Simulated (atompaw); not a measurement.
**Pseudopotential generation for Au: PAW (atompaw), LDA (PW92), scalar-relativistic.**

- Element: Au
- Generator: atompaw 4.2.0.5
- Type: PAW
- Functional: LDA (PW92)
- Relativity: scalar-relativistic
- Frozen core: [Kr] 4d10 4f14
- Valence charge: 19
- Reference configuration: 5s2 5p6 5d10 6s0 6p1
- Partial waves: 5s (bound): rc 1.30 bohr; 6s (bound, empty): rc 1.70 bohr; 5p (bound): rc 1.40 bohr; 6p (bound): rc 1.70 bohr; 5d (bound): rc 1.45 bohr; 5d channel at -0.2 Ry: rc 1.45 bohr
- Local potential: troulliermartins scheme with l = 3 at 0 Ry, radius 1.30 bohr
- Core correction: smooth core density matched at 1.50 bohr
- Augmentation charge: sinc compensation charge, radius 1.40 bohr; PAW radius 1.70 bohr; waves and projectors: custom polynom gramschmidtortho

All-electron outer shells of the reference configuration (LDA (PW92), scalar-relativistic, ld1.x):

```tsv
shell	level (eV)	outermost node (bohr)	outermost maximum (bohr)
4d	-327.99	0.20	0.41
5s	-110.92	0.48	0.84
4f	-83.71	–	0.37
5p	-62.23	0.52	0.96
5d	-9.19	0.56	1.21
6s	-7.65	1.11	2.27
6p	-2.01	1.32	3.34
```

(1) Is a potential produced?

## Answers

(1) No. atompaw 4.2.0.5 stopped with "atompaw: The overlap operator has at least one negative eigenvalue!": the overlap operator built from these waves and projectors is not positive definite.

Cost: the atompaw run behind this lasted 6 s of wall time on one thread (processor not recorded).
